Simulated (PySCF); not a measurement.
**A single-point calculation**

Ac(SH)3 (singlet). PySCF 2.14.0, RKS PBE0, Ac Stuttgart RSC 1997 with ECP60, S def2-SVP, H def2-SVP; non-relativistic Hamiltonian with scalar-relativistic core potentials where named; density fitting; no spin-orbit coupling. Purpose: singlet excitations, Tamm-Dancoff PBE0.

```python
mol = gto.M(atom='''
Ac    -0.00000    -0.00000     0.14351
S      2.59710     0.40408     1.07814
H      2.66940    -0.85237     1.61295
S     -1.64849     2.04712     1.07814
H     -0.59653     2.73795     1.61295
S     -0.94861    -2.45119     1.07814
H     -2.07287    -1.88558     1.61295''',
    basis={'Ac': 'Stuttgart RSC 1997', 'S': 'def2-SVP', 'H': 'def2-SVP'},
    ecp={'Ac': 'Stuttgart RSC 1997'},
    charge=0, spin=0)
mf = dft.RKS(mol, xc='PBE0')
mf.grids.atom_grid = (50, 194)  # f atoms: unpruned, at least (60, 302)
mf = mf.density_fit()  # fitting sets: Ac AutoAux, S def2-universal-JKFIT, H def2-universal-JKFIT
mf.conv_tol = 1e-08; mf.max_cycle = 55
mf.kernel(dm0)  # dm0: converged density of the relaxed state
td = mf.TDA(); td.nstates = 8; td.kernel()
```

Run from Python with OMP_NUM_THREADS=4; the lines above give its settings. Where DIIS fails, smearing, a level shift and second-order steps follow.
It took 84 s on 4 threads of Arm Neoverse V1, on a shared host, from an already converged density.

(1) Where do the frontier levels lie, over both spins?

(2) What does the SCF print?

(3) What are the Mulliken charges and spins?

(4) Which singlet excitations follow (Tamm-Dancoff, 8 states)?

The geometry was relaxed with BP86 (Ac Stuttgart RSC 1997 with ECP60, S def2-SVP, H def2-SVP).

Results:

(1) HOMO -7.19 eV, LUMO -2.32 eV. 

(2) 
```
init E= -1571.35402402081
cycle= 1 E= -1571.35713232529  delta_E= -0.00311  |g|= 0.0462  |ddm|= 0.549
cycle= 2 E= -1571.35624141021  delta_E= 0.000891  |g|= 0.0687  |ddm|= 0.244
cycle= 3 E= -1571.35788143478  delta_E= -0.00164  |g|= 0.00233  |ddm|= 0.153
cycle= 4 E= -1571.35788283993  delta_E= -1.41e-06  |g|= 0.000988  |ddm|= 0.00656
cycle= 5 E= -1571.35788303151  delta_E= -1.92e-07  |g|= 0.000205  |ddm|= 0.00478
cycle= 6 E= -1571.35788304305  delta_E= -1.15e-08  |g|= 7.89e-05  |ddm|= 0.000491
cycle= 7 E= -1571.35788304474  delta_E= -1.69e-09  |g|= 9.06e-06  |ddm|= 0.000333
Extra cycle  E= -1571.35788304475  delta_E= -1.25e-11  |g|= 9.05e-06  |ddm|= 6.13e-05
converged SCF energy = -1571.35788304475
```

(3) 
| atom | charge (e) | spin (e) |
| --- | --- | --- |
| Ac1 | 0.667 | 0.000 |
| S2 | -0.349 | 0.000 |
| H3 | 0.126 | 0.000 |
| S4 | -0.349 | 0.000 |
| H5 | 0.126 | 0.000 |
| S6 | -0.349 | 0.000 |
| H7 | 0.126 | 0.000 |

(4) 
| state | eV | oscillator strength |
| --- | --- | --- |
| 1 | 3.84 | 0.0077 |
| 2 | 3.84 | 0.0077 |
| 3 | 3.86 | 0.0132 |
| 4 | 4.22 | 0.0312 |
| 5 | 4.22 | 0.0312 |
| 6 | 4.61 | 0.0143 |
| 7 | 4.83 | 0.0139 |
| 8 | 4.86 | 0.0021 |
Functionals without range separation put charge-transfer states too low; the basis has no diffuse functions.
